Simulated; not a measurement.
Values are calculated unless marked as measured or tabulated.
Species: Pa LVI. Configuration: [Kr]. Level of theory: Dirac Kohn-Sham, exchange-only PBE, spin-unpolarised, spherical densities, finite nucleus; Fermi nuclear charge, rms radius 5.6995 fm (a radial shooting solver on a logarithmic mesh with Libxc functionals).

Spin-orbit splittings of the eigenvalues, e(l+1/2) - e(l-1/2), with zeta = 2 splitting/(2l+1) and mean radii in bohr:

| shell | occ. | splitting (eV) | zeta (eV) | <r> j=l-1/2 | <r> j=l+1/2 |
|---|---|---|---|---|---|
| 2p | 6 | 3631 | 2421 | 0.04656 | 0.05661 |
| 3p | 6 | 863.0 | 575.4 | 0.1385 | 0.1556 |
| 3d | 10 | 178.5 | 71.38 | 0.1340 | 0.1390 |
| 4p | 6 | 289.7 | 193.1 | 0.2906 | 0.3154 |

The run behind this took 0.09 s (wall time) on one thread (processor not recorded).
